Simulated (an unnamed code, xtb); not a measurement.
System: sum formula TiOF, charge 0, multiplicity 2. The spin state was set by rule; other spins were not relaxed. SMILES: [O]=[Ti][F]

Atoms: Ti1, O2, F3. Bonds: Ti1-O2, Ti1-F3.

Optimised bond lengths (Å) and angles (degrees) at several levels: GFN2-xTB with xtb; wB97X-V/def2-TZVP with the unnamed code; MP2/def2-TZVP with the unnamed code.

```csv
coordinate,GFN2-xTB,wB97X-V/def2-TZVP,MP2/def2-TZVP
Ti1-O2,(withheld),1.620,1.646
Ti1-F3,(withheld),1.862,1.893
O2-Ti1-F3,(withheld),133.8,135.8
```

Question: What belongs in the gaps?

Answer: 
- Ti1-O2, GFN2-xTB: 1.610
- Ti1-F3, GFN2-xTB: 1.730
- O2-Ti1-F3, GFN2-xTB: 135.3
